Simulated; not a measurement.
Someone proposes this structure and relaxes it. AlI3 (intended: SMILES [I][Al]([I])[I]), bond Al1-I2 stretched by 0.9 A.

```xyz
4

Al     0.1870     0.1255    -0.0080
I     -2.6015    -1.8471    -0.0318
I      0.1671     2.3495    -1.1771
I      2.2474    -0.6279     1.2170
```
Charge 0, spin multiplicity 1.

The numbers are results of PBE0/def2-TZVP with def2 ECPs, restricted as run, not measurements.

After 7 energy evaluations the energy has fallen by 44.5 kcal/mol and the intended bonds are there. Against the start: Newly counted as bonds: Al1–I2 (3.42 → 2.45 Å). The end point (D3h): minimum.

Final geometry:
Bond lengths (Å): Al1–I2 2.453, Al1–I3 2.453, Al1–I4 2.453; angles (°): I2–Al1–I3 120.0, I2–Al1–I4 120.0, I3–Al1–I4 120.0.

Bonds are judged by distance (1.2 times the sum of covalent radii, 1.32 for bridging hydrogen, 1.5 where pieces are held stiffly; atoms across a flat four-ring of two O, N, S or halogen bridges, and doubly bridged s-block atoms, are not joined).
